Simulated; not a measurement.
Values are calculated unless marked as measured or tabulated.
Excited configurations of Fr85+: one electron is placed in a higher orbital outside 1s1. The ground configuration is [He]. Code: a radial shooting solver on a logarithmic mesh with Libxc functionals. Model: non-relativistic Kohn-Sham, PBE, spin-polarised, spherical densities, point nucleus; open shells are filled with parallel spins first (spin-orbit coupling, left out, can overturn this in heavy ions); relativity is left out, which matters for an element this heavy. Excitation = E - E(ground); binding = E(ion) - E, where the ion is the core of charge +86; n* = 86/sqrt(2 binding) in atomic units, and the quantum defect is n - n*.

outer orbital,excitation (eV),binding (eV),n*,quantum defect,<r> (bohr)
3d,90307,11183.4,3.000,0.000,0.1220
4s,95172,6318.9,3.991,0.009,0.2779
4f,95201,6290.3,4.000,0.000,0.2092
5s,97448,4043.1,4.989,0.011,0.4344
5d,97457,4033.7,4.995,0.005,0.4005
6s,98683,2807.4,5.987,0.013,0.6256
6p,98686,2804.8,5.990,0.010,0.6146
6d,98689,2802.3,5.992,0.008,0.5919
7f,99433,2058.1,6.992,0.008,0.7837

The Delta-SCF ionisation energy is 101491 eV (NIST Atomic Spectra Database: 113821.9 eV, theoretical). Self-interaction in the functional shifts the binding energies and quantum defects, so they are the method's values and not measured ones. Relativity is left out here, which matters for elements this heavy.

Time and hardware: 11 timed runs behind this took 0.02 to 0.03 s of wall time each (median 0.03 s), on one thread (processor not recorded).
